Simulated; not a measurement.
Reactions of `C=C(C)F`.

Calculated with an electronic-structure code (gas phase, PBE0-D4/def2-TZVP geometries, no zero-point term in ΔE). CBS: MP2 limit from def2 TZ/QZ plus the TZ coupled-cluster correction, frozen cores. This one scheme is used for every species. For Ga, Se outer-core shells are correlated without core-valence functions, which leaves a few kJ/mol of doubt a bond. Scalar relativity is left out up to krypton. Each species was taken in one conformer, which may not be the lowest.

Order these by ΔE at CCSD(T)/CBS, lowest first. (An estimate is asked.)
A. `C=C(C)F` + HCl → `C=C(F)Cl` + CH₄
B. `C=C(C)F` + H₂Se → `C=C(C)[SeH]` + H–F
C. `C=C(C)F` + `[NH2][Ga]([NH2])[OH]` → `C[O][Ga]([NH2])[NH2]` + `C=CF`

B (-29.6 kJ/mol), A (+39.2 kJ/mol), C (+87.2 kJ/mol).

Largest T1 diagnostic: 0.013, for `[NH2][Ga]([NH2])[OH]`.

Wall times of runs on species here: PBE0-D4/def2-TZVP vibrational analysis (9 runs), 1.2 s to 8.5 min each. They ran on 2 to 4 threads of various AMD EPYC, Arm Neoverse and Intel Xeon processors (where recorded). Some shared hosts; development build.
